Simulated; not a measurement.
Question: Charge is removed step by step from the 5s1/2 level of Lr+, starting from [Rn] 5f14 7s2. Code: a radial shooting solver on a logarithmic mesh with Libxc functionals. Model: Dirac Kohn-Sham, PBE, spin-unpolarised, spherical densities, point nucleus. At the starting occupation the eigenvalue is -504.51 eV. Estimate the energy to remove one whole electron from this level, the eigenvalue at the end, and how far E(n) bends from a straight line.

Answer: Delta-SCF 515.32 eV; final eigenvalue -526.51 eV; the deviation from the straight line is -2.751 eV at 0.5 electron removed, the largest on the grid computed. Slater's transition state (half an electron removed) gives 515.22 eV. Integrating minus the eigenvalue over the occupation (Janak's theorem) gives 515.32 eV. The mean slope of the eigenvalue, de/dn, is 22.0 eV per electron.

Timing: 5 timed runs behind this needed 0.21 to 0.22 s of wall time each (median 0.21 s), on one thread (processor not recorded).
